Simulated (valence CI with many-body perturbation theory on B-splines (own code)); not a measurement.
## Sensitivity of CI+MBPT for Ac⁶⁸⁺

Calculated by valence CI with perturbative core correlation (CI+MBPT): three valence electrons over a frozen Dirac-Fock core [Ar], radial functions for each j: 6 s, 6 p, 5 d, 5 f, 1 g, with the one-electron correlation potential Σ1 (screened to all orders), the two-electron term Σ2, the three-electron term Σ3, Breit, model QED; selected single and double excitations, second order for the rest, scaled by the run's own slope (own B-spline code, finite nucleus).

The last digits are not significant, and no measured levels were compared; by estimate large intervals hold to a few tenths of a per cent, small ones and those within an open d or f shell to about a per cent. The list stops below the first excitations out of the core. Only levels of the ground parity were solved; by the run's estimate the other parity begins above the list, which can be wrong where configurations are misplaced.

The reference run has the lowest level (3d3/2^3) J=3/2 and an ionisation energy of 8123.01 eV. Its largest variational space holds 2122 state functions.

Levels are named by their leading jj configuration (3d3/2^4 stands for four electrons in 3d with j = 3/2), which in mixed levels can hold well under half, so a name can repeat and another be missing. Letters in brackets count levels of one name in rising energy.

Changed runs:
A. cutoff of virtual states (hartree) 15842 → 33600
B. natural orbitals for correlation on → off
C. QED terms on → off
D. factor on the speed of light 1 → 1.1 (bad on purpose)

Excitation energies of the reference run in cm⁻¹, and shifts in cm⁻¹:

```csv
Level,Reference,A,B,C,D
(3d3/2^2 3d5/2) J=5/2 [a],1335540,+1.5,-1074,-3560,-252976
(3d3/2^2 3d5/2) J=3/2,1396750,+1.5,-607,-3545,-252817
(3d3/2^2 3d5/2) J=9/2,1426540,+1.5,-696,-3558,-248169
(3d3/2^2 3d5/2) J=7/2,1437740,+1.5,-601,-3576,-251451
(3d3/2^2 3d5/2) J=1/2,1452220,+1.5,-208,-3552,-252692
(3d3/2^2 3d5/2) J=5/2 [b],1707230,+1.5,+1325,-3600,-257787
Ionisation energy (eV),8123.01,+0.00053,-0.35,-0.46,-27.29
```

Timing: 5 timed runs behind this took 13 to 14 s of wall time each (median 13 s), on one thread of Arm Neoverse V2. The hosts were shared, so the times are rough.
